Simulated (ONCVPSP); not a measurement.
# Pseudopotential generation for praseodymium: ONCV, LDA (Perdew-Wang 92), scalar-relativistic.

praseodymium, optimised norm-conserving Vanderbilt (ONCV), made with ONCVPSP 4.0.1 (LDA (Perdew-Wang 92), scalar-relativistic). Core [Kr] 4d10, reference 4f3 5s2 5p6 6s2. Waves: 5s+6s: rc 2.90 bohr, ncon 3, nbas 6, qcut 3.2 1/bohr, 2 projectors; 5p: rc 0.60 bohr, ncon 3, nbas 6, qcut 11.4 1/bohr, 2 projectors, debl 2.2 Ha; d scattering state at 0.04 Ha: rc 2.50 bohr, ncon 5, nbas 10, qcut 3.4 1/bohr, 2 projectors, debl 1 Ha; 4f: rc 1.70 bohr, ncon 4, nbas 9, qcut 11.7 1/bohr, 3 projectors, debl 0.9 Ha. Local part: polynomial inside 0.50 bohr (lpopt 3, dvloc0 3 Ha). Core correction: Teter function, fcfact 4.75, rcfact 1.7.

All-electron outer shells of the reference configuration (LDA (PZ), scalar-relativistic, ld1.x):

```json
{"shell": "5s", "level (eV)": "-39.13", "outermost node (bohr)": "0.74", "outermost maximum (bohr)": "1.35"}
{"shell": "5p", "level (eV)": "-21.54", "outermost node (bohr)": "0.79", "outermost maximum (bohr)": "1.53"}
{"shell": "6s", "level (eV)": "-3.59", "outermost node (bohr)": "1.81", "outermost maximum (bohr)": "3.80"}
{"shell": "4f", "level (eV)": "-1.43", "outermost node (bohr)": "–", "outermost maximum (bohr)": "0.69"}
```

(1) Does this generation succeed?

Answers

(1) No. ONCVPSP 4.0.1 stopped with "oncvpsp: lschvkbb ERROR 2 1 100": the bound-state solver with the separable projectors failed. The 5p radius of 0.60 bohr lies inside the outermost node of the all-electron wave at 0.79 bohr.

The ONCVPSP run behind this lasted 3.6 s of wall time on one thread (processor not recorded).
